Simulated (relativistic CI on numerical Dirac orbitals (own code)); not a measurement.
**Energy levels of Es93+**

Method of calculation: Dirac-Coulomb-Breit CI, orbitals from a KLI potential per configuration, QED by a radiative potential, unscaled Slater integrals (own radial code, finite nucleus).

CI space (outside the closed core 1s2): 2s2 2p2, 2s 2p3, 2p4, 2s2 2p 3s, 2s2 2p 3p, 2p3 3s, 2s2 2p 3d, 2p3 3p, 2p3 3d, 2s 2p2 3s, 2s 2p2 3p, 2s 2p2 3d, 2s2 2p 4s, 2s2 2p 4p, 2s2 2p 4d, 2s2 2p 4f. Levels of other configurations are missing.

The lowest level is 2s2 2p2 3P_0, with 67 % of that term; Hund's rules for 2s2 2p2 give 3P with J = 0, in agreement.

```csv
No.,Configuration,Term,J,E (eV),%,Next component (%),Lifetime (s)
1,2s2 2p2,3P,0,0.0,67,33 1S,
2,2s2 2p2,3P,1,5775.7,100,,9.42e-13
3,2s2 2p2,1D,2,5790.4,66,34 3P,4.72e-11
4,2s 2p3(2P°),3P°,2,6281.7,50,24 5S°,1.31e-11
5,2s 2p3(2P°),1P°,1,6417.1,32,29 3D°,3.57e-15
6,2s2 2p2,3P,2,11635.2,66,34 1D,2.84e-13
7,2s2 2p2,1S,0,11733.8,67,33 3P,2.72e-13
8,2s 2p3(4S°),5S°,2,12025.9,51,46 3D°,1.43e-14
9,2s 2p3(2D°),3D°,3,12070.6,100,,1.51e-14
10,2s 2p3(2P°),3P°,0,12187.9,100,,4.62e-15
11,2s 2p3(4S°),3S°,1,12220.7,54,44 3D°,2.34e-15
12,2s 2p3(2D°),1D°,2,12223.1,74,21 3D°,2.37e-15
13,2s 2p3(2P°),3P°,1,12230.6,65,33 1P°,4.39e-15
14,2p4,3P,2,12757.9,67,33 1D,2.42e-15
15,2p4,1S,0,12858.6,66,34 3P,2.31e-15
16,2s 2p3(2P°),3P°,2,17980.8,50,21 5S°,4.74e-15
17,2s 2p3(2P°),1P°,1,18115.4,34,27 3D°,1.97e-15
18,2p4,3P,1,18579.5,100,,1.57e-15
19,2p4,1D,2,18594.3,67,33 3P,1.59e-15
20,2s2 2p 3s,3P°,0,21468.2,100,,8.84e-16
21,2s2 2p 3s,3P°,1,21471.3,67,33 1P°,7.61e-16
22,2s2 2p 3p,3D,1,21607.9,74,22 1P,5.40e-14
23,2s2 2p 3p,3P,0,21697.4,66,33 1S,2.92e-14
24,2s 2p2(3P)<4P> 3s,5P,1,21945.4,39,33 3S,8.81e-16
25,2s 2p2(3P)<4P> 3s,3P,0,22013.4,66,32 1S,9.18e-16
26,2s 2p2(1S)<2S> 3p,3P°,1,22101.0,33,19 5D°,4.83e-16
27,2s 2p2(1S)<2S> 3p,3P°,0,22105.3,54,38 5D°,4.40e-14
28,2s2 2p 3p,3D,2,23353.1,51,33 1D,1.88e-14
29,2s2 2p 3p,3P,1,23355.1,49,30 3S,2.22e-14
30,2s2 2p 3d,3F°,2,23442.9,75,20 1D°,1.11e-15
```

Energies count from the lowest computed level; ° marks odd parity; lifetimes are radiative, by E1, M1, E2, M2 decay to levels of this space only. Percentages are summed over parent terms; the parents shown are those of the largest component, closed shells are left out there, and <> holds an intermediate term.

The mean weight of the leading LS term, summed over parents, in these 30 levels is 65 %, and that of the leading jj configuration (from the same eigenvectors) 100 %, so jj coupling describes them better and the LS labels are nominal.

At this charge energies of transitions that change n are usually good to better than 1 %, and those within a shell (Δn = 0) to a few per cent.

LS names give the leading component of a level, which can be under half, so a name can repeat, a term be missing and a line seem to break the LS rules.

Run time: the run behind this needed 1.6 s (wall time) on one thread (processor not recorded).
